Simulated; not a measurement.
A CCSD(T) single point on CH$_{3}$F$_{2}$OSi, SMILES `CO[Si](F)F` radical.

```yaml
crystal:
  periodic: [false, false, false]
  atoms:
    - {symbol: C, position_ang: [-0.473153, -0.482574, 0.988376]}
    - {symbol: O, position_ang: [-0.339468, -0.404732, -0.418883]}
    - {symbol: Si, position_ang: [0.891674, 0.257138, -1.236675]}
    - {symbol: F, position_ang: [0.416676, 0.363974, -2.745611]}
    - {symbol: F, position_ang: [1.166015, 1.737894, -0.713458]}
    - {symbol: H, position_ang: [-0.299966, 0.488972, 1.458541]}
    - {symbol: H, position_ang: [-1.492131, -0.803274, 1.204327]}
    - {symbol: H, position_ang: [0.222354, -1.214397, 1.407483]}
basis:
  gaussian: {orbitals: def2-TZVPP}
magnetization: {spin_polarized: true, initial_magnetization: 1}
correlation: {method: ccsd_t}
scf: {omitted_lower_state_checks: [cluster_reference]}
output: {orbitals: {seedname: orbitals}}
```

```sh
$ dft run in.yaml --threads 4 --pin off --events-out ev --progress --plain --max-ram 10444MiB
```

Log, shortened:

```
Functional definition: HF
1285 factors; integrals over basis functions are off by at most 1.0e-3 eV
mean field evaluation 1: about -16392.9132 eV, gradient 3.2e1 eV
mean field evaluation 2: about -16392.9204 eV, gradient 3.2e1 eV
mean field evaluation 4: about -16396.8980 eV, gradient 2.9e0 eV
mean field evaluation 8: about -16396.9947 eV, gradient 2.0e-1 eV
mean field -16396.99533109 eV, -602.5784641349 hartree, gradient 3.5e-6 eV, S^2 0.752582; 0 other end points of the search recorded, 0 dependent functions left out
9 core orbitals not correlated: weight in the atoms' cores, before any rotation towards them, 1.000 or more for the frozen orbitals, at most 0.000 for the correlated occupied ones
reference -16396.99533109 eV, -602.5784641349 hartree; 16, 15 occupied and 183, 184 virtual orbitals, 1285 factors
second order -27.13376167 eV of doubles, -0.00000000 eV of singles
cycle   1  -26.92217579 eV  change    2.1e-1 eV  update   1.1e-1
cycle   2  -27.48570391 eV  change   -5.6e-1 eV  update   3.1e-2
cycle   3  -27.62639788 eV  change   -1.4e-1 eV  update   1.7e-2
cycle   4  -27.61354312 eV  change    1.3e-2 eV  update   4.9e-3
cycle   5  -27.61028285 eV  change    3.3e-3 eV  update   2.6e-3
cycle   6  -27.61195916 eV  change   -1.7e-3 eV  update   9.6e-4
cycle   7  -27.61193739 eV  change    2.2e-5 eV  update   4.3e-4
cycle   8  -27.61190344 eV  change    3.4e-5 eV  update   1.7e-4
cycle   9  -27.61196552 eV  change   -6.2e-5 eV  update   7.1e-5
cycle  10  -27.61193452 eV  change    3.1e-5 eV  update   2.9e-5
perturbative correction -0.89473114 eV, -0.0328807628 hartree
Total energy: -16425.50199674 eV, -603.6260647752 hartree
Checks for a lower state left out: cluster_reference
```

It took 3.6 min on 4 threads of an AMD EPYC 7B13 on a shared host, with 8.2 GiB of host memory at the peak.

The correlation energy is -28.507 eV, 3.1 % of it from (T); the T1 diagnostic reads 0.0137.
